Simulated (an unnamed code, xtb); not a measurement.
Bond length: GFN2-xTB against B3LYP (VWN5) for 10 species with C–C bonds (Å; each level at its own relaxed geometries; xtb for GFN2-xTB; the unnamed code for the rest; where no basis is named, def2-TZVP; DFT functionals carry a dispersion term only where D3 is named).

| species | quantity | GFN2-xTB |
|---|---|---|
| C2H5FSi (SMILES C=C(F)[SiH3]), singlet | mean C–C bond | 1.322 |
| C2H6OSi2 (SMILES C1=C[SiH2][SiH2]O1), singlet | mean C–C bond | 1.332 |
| C2H6Cl2Si (SMILES [SiH3][C@@H](Cl)CCl), singlet | mean C–C bond | 1.510 |
| GeH3(iBu) (SMILES CC(C)[CH2][GeH3]), singlet | mean C–C bond | 1.526 |
| C2H4AlN, bonds 2 Al–C, 1 Al–H, 1 Al–N, 1 C–C, 3 C–H, 1 C–N (Cs), singlet | mean C–C bond | 1.516 |
| C3H10Ga2 (SMILES CC[CH]([GaH2])[GaH2]), singlet | mean C–C bond | 1.531 |
| C3H10Si (SMILES CC[SiH2]C), singlet | mean C–C bond | 1.525 |
| C2H9FSi2 (SMILES C[C@@H]([SiH3])[SiH2]F), singlet | mean C–C bond | 1.532 |
| C2H6Si (SMILES C=C[SiH3]), singlet | mean C–C bond | 1.324 |
| C2H5FSi2 (SMILES FC1=C([SiH3])[SiH2]1), singlet | mean C–C bond | 1.340 |

Question: In which direction, and by how much, should these GFN2-xTB values differ from B3LYP (VWN5)?

Answer: Over these rows GFN2-xTB lies above B3LYP (VWN5) in 1 and below it in 9. Mean signed difference -0.008 Å (median -0.009), mean absolute 0.010 Å. Range: -0.021 (C2H4AlN, bonds 2 Al–C, 1 Al–H, 1 Al–N, 1 C–C, 3 C–H, 1 C–N (Cs), singlet) to +0.013 (C2H5FSi2 (SMILES FC1=C([SiH3])[SiH2]1), singlet); nearest: C2H5FSi (SMILES C=C(F)[SiH3]), singlet.

```csv
species,quantity,GFN2-xTB,PBE,B3LYP (VWN5),GFN2-xTB − B3LYP (VWN5)
"C2H5FSi (SMILES C=C(F)[SiH3]), singlet",mean C–C bond,1.322,1.334,1.325,-0.003
"C2H6OSi2 (SMILES C1=C[SiH2][SiH2]O1), singlet",mean C–C bond,1.332,1.352,1.342,-0.010
"C2H6Cl2Si (SMILES [SiH3][C@@H](Cl)CCl), singlet",mean C–C bond,1.510,1.521,1.520,-0.009
"GeH3(iBu) (SMILES CC(C)[CH2][GeH3]), singlet",mean C–C bond,1.526,1.535,1.534,-0.008
"C2H4AlN, bonds 2 Al–C, 1 Al–H, 1 Al–N, 1 C–C, 3 C–H, 1 C–N (Cs), singlet",mean C–C bond,1.516,1.535,1.537,-0.021
"C3H10Ga2 (SMILES CC[CH]([GaH2])[GaH2]), singlet",mean C–C bond,1.531,1.535,1.535,-0.005
"C3H10Si (SMILES CC[SiH2]C), singlet",mean C–C bond,1.525,1.536,1.536,-0.010
"C2H9FSi2 (SMILES C[C@@H]([SiH3])[SiH2]F), singlet",mean C–C bond,1.532,1.546,1.548,-0.016
"C2H6Si (SMILES C=C[SiH3]), singlet",mean C–C bond,1.324,1.340,1.332,-0.009
"C2H5FSi2 (SMILES FC1=C([SiH3])[SiH2]1), singlet",mean C–C bond,1.340,1.337,1.327,+0.013
```

B3LYP (VWN5) is itself an approximate functional, so these are differences between two approximations. How the rows were picked: each rests on the lowest structure that B3LYP (VWN5) found for a species, here main-group singlets alone whose bonds of this kind lie within 0.06 Å of each other, and only if it has the bonds drawn (isomer and cluster sets apart). 20 such values of this class stand on points that pass the checks (modes over 15 cm⁻¹, clear bonding, no singlet with degenerate open orbitals and, where defined, T1 under 0.022 for singlets or 0.03 for open shells and <S²> within 0.1 of the pure value); species with a large T1 in CCSD(T) are not taken. For 11 of them GFN2-xTB reaches like points (same bonds, angles within 12°, torsions within 30°, angle sums at three-coordinate atoms within 8°) that pass too; the other 9 are left out, so the spread may be understated. These 10, one a species, are a random draw from those not tabulated elsewhere. Differences are taken before rounding.

C3H10Ga2 (SMILES CC[CH]([GaH2])[GaH2]), singlet: The multiplicity was held at 1; other spin states were not compared, and one may lie lower.
